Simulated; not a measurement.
Results of a calculation; reference values are marked as such.
Q: Coulomb parameter of the 5f shell of the uranium ion U2+ in the model configuration [Rn] 5f3 7p1, as a second difference U = [E(n + 0.25) + E(n - 0.25) - 2 E(n)] / (0.25)^2 with all orbitals relaxed. "Bare": the charge of the atom changes with n. "Screened": the 7p shell takes up the change at fixed total charge, which measures U(5f,5f) + U(7p,7p) - 2 U(5f,7p). Level of theory: scalar-relativistic Kohn-Sham, r2SCAN, spin-unpolarised, spherical densities, finite nucleus; meta-GGA in the generalised Kohn-Sham scheme; Fermi nuclear charge, rms radius 5.8571 fm (a radial shooting solver on a logarithmic mesh with Libxc functionals). Estimate both.

A: U(bare) = 12.321 eV, U(screened by 7p) = 4.336 eV, against the Slater integral F0(5f,5f) = 17.452 eV with frozen orbitals.

Run times: 5 timed runs behind this took 0.14 to 0.15 s of wall time each (median 0.15 s), on one thread (processor not recorded).
